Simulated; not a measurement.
Consider the ligand exchange at the Si–N bond: `CO[SiH](N)[SiH3]` + HCl → `CO[SiH]([SiH3])Cl` + NH₃.

Gas-phase electronic energies from the program, PBE0-D4/def2-TZVP geometries. CCSD(T)/CBS adds triple-zeta CCSD(T) − MP2 to the extrapolated MP2 energy (def2 sets, frozen cores). This one scheme is used for every species. Functionals use def2-TZVPP. B3LYP here is the variant with VWN-RPA as its local correlation; programs differ in this. Each species was taken in one conformer, which may not be the lowest.

`CO[SiH](N)[SiH3]`:

Cartesian coordinates in Å:
```
C -0.366 1.446 -1.441
O -1.127 1.054 -0.326
Si -0.562 0.021 0.830
N 0.769 0.567 1.755
Si 0.147 -1.998 -0.142
H -0.991 2.069 -2.084
H 0.514 2.027 -1.144
H -0.028 0.581 -2.027
H -1.725 -0.125 1.735
H 1.722 0.431 1.464
H 0.685 1.291 2.449
H 0.074 -3.105 0.850
H -0.678 -2.371 -1.324
H 1.566 -1.889 -0.594
```

HCl:

Z-matrix (Å, degrees):
```
Cl
H 1 1.279
```

`CO[SiH]([SiH3])Cl`:

```xyz
12

C     0.001   -2.288   -0.160
O     0.127   -0.973    0.344
Si   -0.105    0.374   -0.547
Si    0.288    2.211    0.839
Cl   -2.056    0.458   -1.233
H    -1.048   -2.530   -0.356
H     0.389   -2.976    0.591
H     0.572   -2.417   -1.086
H     0.728    0.323   -1.779
H    -0.653    2.174    1.988
H     0.070    3.458    0.060
H     1.688    2.186    1.339
```

NH₃:

```xyz
4

N    -0.279   -0.034    0.014
H     0.041    0.715    0.617
H     0.215   -0.872    0.294
H     0.024    0.191   -0.925
```

```
             level  ΔE (eV)
          B3LYP-D4    -0.51
SCS-MP2/def2-QZVPP    -0.54
```

(1) What does CCSD(T)/CBS give? (An estimate is asked.)

Largest T1 diagnostic among the species: 0.012.

Results:

(1) Computed: -0.52 eV. The listed levels differ from it by 0.01, -0.02 eV.

In def2-TZVPP, CCSD(T) changes the Hartree–Fock value by +0.08 eV (the triples alone add +0.00 eV) and MP2 changes it by +0.04 eV.

CCSD(T)/CBS has its own doubt, a few kJ/mol and more with outer-core shells, so smaller differences from it don't rank the levels.

Wall times of runs on species here (2 to 14 atoms): PBE0-D4/def2-TZVPP single point (4 runs), 0.2 to 3.9 s each on 2 to 4 threads, plus one NVIDIA H100 GPU for one of the runs; CCSD(T)/def2-TZVPP single point (4 runs), 0.25 s to 3.7 min each on 2 to 4 threads, plus one NVIDIA H100 GPU for one of the runs; PBE0-D4/def2-TZVP vibrational analysis (3 runs), 1.5 s to 3.2 min each on 2 to 4 threads; PBE0-D4/def2-TZVP relaxation (4 runs), 0.65 to 51 s each on 2 to 4 threads, plus one NVIDIA H100 GPU for one of the runs. They ran on AMD EPYC 7R13 or Arm Neoverse V2 (where recorded). Some hosts and some GPUs were shared, and the program was a development build.
